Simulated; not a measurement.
Total energies of Mn(bpy)Cl2 (C₁₀H₈Cl₂MnN₂) from the program at PBE-D4/def2-TZVP, gas phase (1 Eh = 27.2114 eV = 2625.5 kJ/mol). The reference geometry is relaxed at PBE-D4/def2-SVP.

```xyz
23

Mn    0.549   -2.376    0.622
N     0.307   -1.070   -1.082
C     0.656   -1.437   -2.331
C     0.733   -0.523   -3.385
C     0.473    0.833   -3.121
C     0.151    1.223   -1.817
C     0.069    0.243   -0.808
C    -0.251    0.539    0.603
C    -0.836    1.743    1.040
C    -1.108    1.914    2.401
C    -0.813    0.869    3.295
C    -0.253   -0.306    2.788
N     0.046   -0.458    1.482
H     0.903   -2.503   -2.460
H     1.002   -0.870   -4.393
H     0.541    1.584   -3.922
H    -0.014    2.282   -1.578
H    -1.098    2.528    0.317
H    -1.565    2.848    2.761
H    -1.022    0.959    4.370
H    -0.052   -1.182    3.426
Cl    2.483   -3.282   -0.072
Cl   -0.902   -3.558    1.864
```

```
                 state                    geometry  energy (Eh)
       charge 0 sextet                   reference  -2565.98970
      charge 1 quintet                   reference  -2565.73502
      charge 1 quintet  relaxed at PBE-D4/def2-SVP  -2565.75858
      charge 0 doublet  relaxed at PBE-D4/def2-SVP  -2565.95410
 free Mn atom (sextet)                           –  -1150.72327
 free N atom (quartet)                           –    -54.53214
 free C atom (triplet)                           –    -37.79597
 free H atom (doublet)                           –     -0.49962
free Cl atom (doublet)                           –   -459.95840
```

Single mean-field runs in def2-TZVP are fitted with def2-universal-jkfit.

Other spin states of the ions weren't run at this level and may lie lower.

Question: Work out the vertical ionisation energy to the quintet.

Answer: E(charge 1 quintet) − E(charge 0 sextet) = -2565.73502 − (-2565.98970) = 0.25468 Eh = 6.93 eV. For comparison, −ε of the highest occupied level of the spin that leaves is 4.47 eV at this level, 2.46 eV less.

Question: How much does the charge 1 quintet relax, and what is the adiabatic ionisation energy?

Answer: Relaxation: -2565.73502 − (-2565.75858) = 0.02356 Eh = 0.64 eV. Adiabatic ionisation energy: 0.23112 Eh = 6.29 eV, without zero-point energy. 

Question: Which of the charge 0 states is lowest, and how far above it are the others?

Answer: The sextet. doublet: -2565.95410 − (-2565.98970) = 0.03560 Eh = 93.5 kJ/mol.

Question: What is the binding energy per atom against free atoms?

Answer: Atoms: 1 × (-1150.72327) + 2 × (-54.53214) + 10 × (-37.79597) + 8 × (-0.49962) + 2 × (-459.95840) = -2561.66101 Eh. Binding: -2561.66101 − (-2565.98970) = 4.32869 Eh = 117.79 eV, or 5.12 eV for each of 23 atoms (no zero-point energy, no counterpoise term).

At PBE-D4/def2-TZVP the charge 0 doublet is spin-contaminated (final ⟨S²⟩ up to 1.01, 0.75 for a pure state).  The quartet lies 0.17 eV above the sextet at this level but is left out (at the level of its geometry, ⟨S²⟩ 4.19, where a pure state has 3.75).

Time and hardware: 4 timed runs behind this (PBE-D4/def2-TZVP single point; inputs of 23 atoms) took 4.3 to 7 s of wall time each, on one NVIDIA H100 GPU, with 2 threads of AMD EPYC 7R13. Launch command: `dft run in.yaml --threads 2 --pin off --events-out ev --progress --plain --max-ram 22528MiB --backend cuda --devices 0, --max-vram 18GiB`. The hosts and some GPUs were shared, and the program was a development build.
